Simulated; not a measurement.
Reactions of BH₈NO₂Si₂, SMILES `NB(O[SiH3])O[SiH3]`.

Gas-phase electronic energies from the program, PBE0-D4/def2-TZVP geometries. CCSD(T)/CBS adds triple-zeta CCSD(T) − MP2 to the extrapolated MP2 energy (def2 sets, frozen cores). This one scheme is used for every species. Functionals use def2-TZVPP. For Br outer-core shells are correlated without core-valence functions, which leaves a few kJ/mol of doubt a bond. Scalar relativity is left out up to krypton. Each species was taken in one conformer, which may not be the lowest.

| reaction | HF/CBS(def2) (eV) | ωB97M-V (eV) | MP2/CBS(def2) (eV) |
| --- | --- | --- | --- |
| `NB(O[SiH3])O[SiH3]` + H₂ → `[SiH3]OBO[SiH3]` + NH₃ | 0.62 | 0.77 | 0.78 |
| `NB(O[SiH3])O[SiH3]` + `O[SiH3]` → `[SiH3]OB(O[SiH3])O[SiH3]` + NH₃ | -0.49 | -0.40 | -0.41 |
| `NB(O[SiH3])O[SiH3]` + NH₃ → `NB(N)O[SiH3]` + `O[SiH3]` | 0.41 | 0.38 | 0.36 |
| `NB(O[SiH3])O[SiH3]` + `FC([SiH3])S` → `NB(S)O[SiH3]` + `FC([SiH3])O[SiH3]` | 0.85 | 0.83 | 0.87 |
| `NB(O[SiH3])O[SiH3]` + HBr → `NB(Br)O[SiH3]` + `O[SiH3]` | 0.49 | 0.35 | 0.23 |
| `NB(O[SiH3])O[SiH3]` + H₂O → `OB(O[SiH3])O[SiH3]` + NH₃ | -0.30 | -0.24 | -0.19 |
| `NB(O[SiH3])O[SiH3]` + HCl → `NB(Cl)O[SiH3]` + `O[SiH3]` | 0.43 | 0.36 | 0.30 |
| `NB(O[SiH3])O[SiH3]` + H₂S → `NB(S)O[SiH3]` + `O[SiH3]` | 0.82 | 0.66 | 0.57 |
| `NB(O[SiH3])O[SiH3]` + H₂S → `[SiH3]OB(S)O[SiH3]` + NH₃ | 0.55 | 0.44 | 0.37 |
| `NB(O[SiH3])O[SiH3]` + CH₄ → `CB(O[SiH3])O[SiH3]` + NH₃ | 1.15 | 1.06 | 1.05 |

(1) Give the CCSD(T)/CBS values in the same order. (Estimate.)

Largest T1 diagnostic: 0.013, for `[SiH3]OBO[SiH3]`.

Results:

(1) Computed: 0.73, -0.43, 0.39, 0.85, 0.32, -0.21, 0.36, 0.63, 0.40, 1.03 eV.

Wall-clock times of runs on species here (2 to 16 atoms): PBE0-D4/def2-TZVPP single point (20 runs), 0.05 to 4.8 s each on 2 to 4 threads, plus one NVIDIA H100 GPU for 5 of the runs; PBE0-D4/def2-TZVP relaxation (20 runs), 0.15 to 82 s each on 2 to 4 threads, plus one NVIDIA H100 GPU for 6 of the runs. They ran on various AMD EPYC and Arm Neoverse processors (where recorded). Some hosts and some GPUs were shared, and the program was a development build.
